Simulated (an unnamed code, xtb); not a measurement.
Molecule: NaLi, net charge 0, singlet state. SMILES: [Li][Na]

Atoms: Li1, Na2. Bonds: Li1-Na2.

Optimised bond lengths (Å) and angles (degrees) at several levels: GFN1-xTB with xtb; SVWN5/def2-TZVP with the unnamed code; B3LYP-D3(BJ)/def2-TZVP with the unnamed code; wB97X-V/def2-TZVP with the unnamed code; MP2/def2-TZVP with the unnamed code.

```json
[
 {"coordinate": "Li1-Na2", "GFN1-xTB": "2.568", "SVWN5/def2-TZVP": "2.873", "B3LYP-D3(BJ)/def2-TZVP": "2.896", "wB97X-V/def2-TZVP": "…", "MP2/def2-TZVP": "2.981"}
]
```

Question: What belongs in the gaps?

Answer: 
- Li1-Na2, wB97X-V/def2-TZVP: 2.902
